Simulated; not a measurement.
Consider the hydrogenolysis of a C–Se bond: `N[SiH2]C(=O)[SeH]` + H₂ → `N[SiH2]C=O` + H₂Se.

Isolated molecules relaxed with PBE0-D4/def2-TZVP; ΔE leaves out vibrations. CCSD(T)/CBS is the MP2 limit (def2-TZVPP, def2-QZVPP) plus CCSD(T) − MP2 in def2-TZVPP, frozen cores. This one scheme is used for every species. Functionals use def2-TZVPP. B3LYP here is the variant with VWN-RPA as its local correlation; programs differ in this. For Se outer-core shells are correlated without core-valence functions, which leaves a few kJ/mol of doubt a bond. Scalar relativity is left out up to krypton. One conformer a species, not always the lowest.

`N[SiH2]C(=O)[SeH]`:

Z-matrix (Å, degrees):
```
Si
C 1 1.931
N 1 1.703 2 114.7
H 1 1.483 2 105.3 3 121.0
H 1 1.483 2 105.3 3 -121.1
Se 2 1.975 1 115.2 3 -180.0
O 2 1.194 1 125.1 3 0.0
H 3 1.007 1 120.1 2 72.2
H 3 1.007 1 120.1 2 -72.0
H 6 1.471 2 93.7 1 0.0
```

H₂:

Z-matrix (Å, degrees):
```
H
H 1 0.746
```

`N[SiH2]C=O`:

Cartesian coordinates in Å:
```
N 0.470 1.370 0.212
Si 0.532 -0.189 -0.459
C -1.064 -1.021 0.216
O -1.770 -0.444 1.009
H 1.221 2.037 0.215
H -0.229 1.547 0.917
H 1.692 -1.036 -0.049
H 0.495 -0.217 -1.948
H -1.347 -2.048 -0.114
```

H₂Se:

```xyz
3

Se   -0.041   -0.608   -0.312
H    -0.653    0.706   -0.539
H     0.694   -0.098    0.851
```

```csv
level,ΔE (kcal/mol),difference from CCSD(T)/CBS
PBE-D4,5.0,5.1
r2SCAN-D4,4.2,4.3
PBE0-D4,1.1,1.2
B3LYP-D4,1.7,1.8
ωB97X-V,-1.9,-1.8
ωB97M-V,-1.4,-1.3
B2PLYP,-0.1,0.0
PBE,3.3,3.4
r2SCAN,3.7,3.8
PBE0,-0.4,-0.3
B3LYP,-1.2,-1.1
HF/def2-TZVPP,-10.0,-9.9
MP2/def2-TZVPP,2.1,2.2
SCS-MP2/def2-TZVPP,-0.3,-0.2
CCSD/def2-TZVPP,-3.2,-3.1
CCSD(T)/def2-TZVPP,-0.5,-0.4
HF/def2-QZVPP,-10.1,-10.0
MP2/def2-QZVPP,2.3,2.4
SCS-MP2/def2-QZVPP,-0.2,-0.1
HF/CBS(def2),-10.1,-10.0
MP2/CBS(def2),2.5,2.6
CCSD/CBS(def2),-2.8,-2.7
CCSD(T)/CBS,-0.1,0
```

Largest T1 diagnostic among the species: 0.014.

From PBE to PBE0 (25 % exact exchange), in def2-TZVPP and without D4, ΔE moves by −3.7 kcal/mol. The D4 term adds +2.8 kcal/mol with B3LYP and +1.5 kcal/mol with PBE0; it sums over pairs of atoms, weighted by their polarisabilities, and B3LYP, whose exchange is more repulsive, gets the larger term. In def2-TZVPP, CCSD(T) changes the Hartree–Fock value by +9.5 kcal/mol (the triples alone add +2.7 kcal/mol) and MP2 changes it by +12.1 kcal/mol.

CCSD(T)/CBS has its own doubt, a few kJ/mol and more with outer-core shells, so smaller differences from it don't rank the levels.

Wall times of runs on species here (2 to 10 atoms): PBE-D4/def2-TZVPP single point (4 runs), 0.1 to 2.8 s each on 2 to 4 threads; B97M-V/def2-TZVPP single point (3 runs), 0.15 to 10 s each on 2 threads; r2SCAN-D4/def2-TZVPP single point (4 runs), 0.2 to 5.5 s each on 2 to 4 threads; PBE0-D4/def2-TZVP vibrational analysis (3 runs), 0.15 s to 1.9 min each on 2 threads; PBE0-D4/def2-TZVP relaxation (4 runs), 0.15 to 65 s each on 2 to 4 threads; CCSD(T)/def2-TZVPP single point (4 runs), 0.1 s to 2.4 min each on 2 to 4 threads. They ran on various AMD EPYC, Arm Neoverse and Intel Xeon processors (where recorded). Some hosts were shared with other jobs. The program was a development build.
